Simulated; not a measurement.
C4H12FInN2 (`C[N](C)[In]([F])[N](C)C`) at its PBE0-D4/def2-TZVP geometry, where that method's forces vanish. The species carries charge 0 and has multiplicity 1. In: def2 effective core potential.

| atom | x (Å) | y (Å) | z (Å) |
| --- | --- | --- | --- |
| C1 | -0.017 | -1.117 | -2.295 |
| N2 | 0.785 | -1.275 | -1.111 |
| C3 | 1.548 | -2.499 | -1.097 |
| In4 | 0.465 | -0.274 | 0.585 |
| F5 | 1.599 | -0.964 | 2.034 |
| N6 | -0.452 | 1.410 | 1.134 |
| C7 | -1.473 | 2.055 | 0.351 |
| C8 | -0.449 | 1.819 | 2.517 |
| H9 | -0.760 | -1.922 | -2.418 |
| H10 | 0.616 | -1.126 | -3.195 |
| H11 | -0.556 | -0.167 | -2.289 |
| H12 | 2.248 | -2.525 | -1.945 |
| H13 | 0.910 | -3.393 | -1.175 |
| H14 | 2.133 | -2.582 | -0.180 |
| H15 | -1.427 | 1.749 | -0.697 |
| H16 | -1.345 | 3.148 | 0.376 |
| H17 | -2.490 | 1.843 | 0.716 |
| H18 | -0.258 | 2.899 | 2.598 |
| H19 | 0.333 | 1.300 | 3.075 |
| H20 | -1.410 | 1.621 | 3.017 |

Task: For each bond, give half the difference of the two atoms' forces along it (eV/Å; positive pushes the atoms apart) under PBE-D4, r2SCAN-D4, B3LYP-D4, ωB97M-V in def2-TZVPP. (Best estimate.)

Result: the program gave:
```csv
bond,length (Å),PBE-D4,r2SCAN-D4,B3LYP-D4,ωB97M-V
C1–N2,1.439,0.03,0.14,0.16,0.25
C1–H9,1.102,0.11,-0.04,-0.07,-0.11
C1–H11,1.093,0.06,-0.06,-0.11,-0.08
N2–C3,1.442,0.02,0.12,0.15,0.26
N2–In4,1.995,0.02,-0.02,0.01,-0.17
C3–H13,1.101,0.11,-0.04,-0.07,-0.10
C3–H14,1.092,0.07,-0.06,-0.12,-0.09
In4–F5,1.965,0.38,0.06,0.20,0.02
N6–C7,1.439,0.03,0.14,0.16,0.25
C7–H15,1.093,0.06,-0.06,-0.11,-0.08
C7–H16,1.100,0.13,-0.02,-0.07,-0.13
C7–H17,1.102,0.11,-0.04,-0.07,-0.11
C8–H18,1.100,0.13,-0.02,-0.08,-0.12
C8–H20,1.101,0.11,-0.04,-0.06,-0.10
```

B3LYP here is the variant with VWN-RPA as its local correlation; programs differ in this.

Wall times of runs on this molecule (20 atoms): PBE0-D4/def2-TZVPP single point, 3.1 s; PBE-D4/def2-TZVPP single point, 3.8 s; r2SCAN-D4/def2-TZVPP single point, 3.8 s; B97M-V/def2-TZVPP single point, 6 s; B3LYP-D4/def2-TZVPP single point, 6.5 s; PBE0-D4/def2-TZVP relaxation, 54 s. They ran on one NVIDIA H100 GPU, with 4 threads of AMD EPYC 7R13. The hosts and some GPUs were shared, and the program was a development build.
